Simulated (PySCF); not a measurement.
Compound: (Me2Al-mu-PSiH3)2, C₄H₂₄Al₂P₂Si₄.
Bonds: Al1–C2, Al1–C3, Al1–P4, Al1–P10, P4–Si5, P4–Si6, P4–Al7, Al7–C8, Al7–C9, Al7–P10, P10–Si11, P10–Si12. Hydrogens: H13, H14, H15 on C2; H16, H17, H18 on C3; H19, H20, H21 on Si5; H22, H23, H24 on Si6; H25, H26, H27 on C8; H28, H29, H30 on C9; H31, H32, H33 on Si11; H34, H35, H36 on Si12.

A GFN2-xTB structure with every atom displaced at random (by about 0.03 Å) was refined with PBE0-D3(BJ)/def2-SVP geometry optimisation, gas phase (PySCF 2.14.0). Values at the start:

```tsv
coordinate	start
Al1–C2	1.944 Å
Al1–C3	2.093 Å
Al1–P4	2.468 Å
C2–H13	1.063 Å
P4–Si5	2.142 Å
Si5–H19	1.498 Å
Al1–P4–Si5	118.0°
Al1–P4–Si6	111.2°
Al1–P4–Al7	91.6°
C2–Al1–C3	134.6°
C2–Al1–P4	107.2°
C3–Al1–P10	102.0°
P4–Al1–P10	89.6°
Si5–P4–Si6	105.4°
Al1–P4–Al7–C8	100°
C2–Al1–P4–Si5	24°
P4–Al7–P10–Al1	6°
```

Problem. How do these coordinates change at the PBE0-D3(BJ)/def2-SVP level?

Solution. 
| coordinate | PBE0-D3(BJ)/def2-SVP (Å or °) | change |
| --- | --- | --- |
| Al1–C3 | 1.965 | -0.128 |
| P4–Si5 | 2.238 | +0.096 |
| C2–H13 | 1.103 | +0.040 |
| Al1–C2 | 1.965 | +0.021 |
| Al1–P4 | 2.456 | -0.012 |
| Si5–H19 | 1.494 | -0.004 |
| C2–Al1–C3 | 125.3 | -9.3 |
| C3–Al1–P10 | 110.8 | +8.8 |
| P4–Al1–P10 | 85.9 | -3.7 |
| Al1–P4–Si5 | 114.9 | -3.1 |
| Si5–P4–Si6 | 107.6 | +2.2 |
| Al1–P4–Al7 | 93.7 | +2.1 |
| Al1–P4–Si6 | 112.9 | +1.7 |
| C2–Al1–P4 | 108.7 | +1.5 |
| C2–Al1–P4–Si5 | 19 | -5 |
| Al1–P4–Al7–C8 | 101 | +1 |
| P4–Al7–P10–Al1 | 7 | +1 |

The energy falls by 0.849 eV over 9 energy and gradient evaluations, the largest force component goes from 0.0533 to 4.4e-04 Eh/bohr, and the atoms move by 0.197 Å rms after alignment. The bond that changes most is Al1–C3 (ends: aluminium bonded to 2 C and 2 P; carbon bonded to Al and 3 H), which shortens by 0.128 Å. Bonds longer at the end by more than 0.005 Å: 18 of 36; shorter: 14. Among the dihedrals that turn most is C2–Al1–C3–H17, from 47° to 57°. Rotational constants go from 415.8, 252.1, 245.7 to 397.8, 259.3, 257.9 MHz.

The run used 320 basis functions and 59 SCF cycles in all. Time: 6.9 min wall, 15 min CPU; peak memory 3.7 GiB. Hardware: 2 threads, Intel Xeon 6975P-C (x86_64) (shared host).

Whether it is a minimum is left open (no frequencies). The numbers are those of one conformer.
